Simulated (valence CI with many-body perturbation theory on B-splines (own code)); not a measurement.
**Sensitivity of CI+MBPT for Fr16+**

Computed by relativistic CI+MBPT: three valence electrons over a frozen Dirac-Fock core [Xe] 4f14, a basis of 6 s, 6 p, 5 d, 5 f, 1 g functions for each j, with the one-electron correlation potential Σ1, the two-electron term Σ2, the three-electron term Σ3, Breit, model QED; selected CI, second order for the rest, scaled by the run's own slope (own B-spline code, finite nucleus).

No measured spectrum was set against this ion. As an estimate, terms of the open shell hold to 2 to 4 % of their energy, and close levels can change places. The list stops below the first excitations out of the core. Only levels of the ground parity were solved; by the run's estimate the other parity begins above the list, which can be wrong where configurations are misplaced.

The reference run has the lowest level (5d3/2^3) J=3/2 and an ionisation energy of 350.028 eV. Its largest variational space holds 3119 state functions.

Levels are named by their leading jj configuration (3d3/2^4 stands for four electrons in 3d with j = 3/2), which in mixed levels can hold well under half, so a name can repeat and another be missing. Letters in brackets count levels of one name in rising energy.

Changed runs:
A. correlating orbitals by l 3 3 3 3 1 → 4 4 0 0 0
B. QED terms on → off; selection threshold (hartree) 2e-08 → 1e-06
C. Breit term on → off
D. start configuration 5d3 → 6d3 (bad on purpose)

Excitation energies of the reference run in cm⁻¹, and shifts in cm⁻¹:

| Level | Reference | A | B | C |
| --- | --- | --- | --- | --- |
| (5d3/2^2 5d5/2) J=5/2 [a] | 40520 | -398 | -135 | +867 |
| (5d3/2^2 5d5/2) J=3/2 | 50762 | +148 | -126 | +792 |
| (5d3/2^2 5d5/2) J=7/2 | 54825 | +73 | -145 | +979 |
| (5d3/2^2 5d5/2) J=9/2 | 57341 | +388 | -135 | +951 |
| (5d3/2^2 5d5/2) J=1/2 | 57918 | +309 | -133 | +840 |
| (5d3/2^2 5d5/2) J=5/2 [b] | 86167 | +646 | -165 | +1043 |
| (5d3/2 5d5/2^2) J=7/2 [a] | 96356 | -14 | -264 | +1701 |
| (5d3/2 5d5/2^2) J=9/2 | 101983 | +57 | -275 | +1818 |
| (5d3/2 5d5/2^2) J=3/2 [a] | 109076 | +228 | -270 | +1690 |
| (5d3/2 5d5/2^2) J=1/2 | 112966 | +569 | -273 | +1718 |
| (5d3/2 5d5/2^2) J=11/2 | 117046 | +768 | -274 | +1852 |
| (5d3/2 5d5/2^2) J=5/2 [a] | 118570 | +802 | -250 | +1577 |
| Ionisation energy (eV) | 350.028 | -0.066 | -0.040 | +0.188 |

Run D: It gave no result: the start configuration must fill the lowest shells above the core. The program said: "6d is not the lowest shell of its kind above the core".

Timing: 4 of the runs behind this took 46 to 67 s of wall time each, on one thread of AMD EPYC 7R43 (Zen 3). The hosts were shared, so the times are rough.
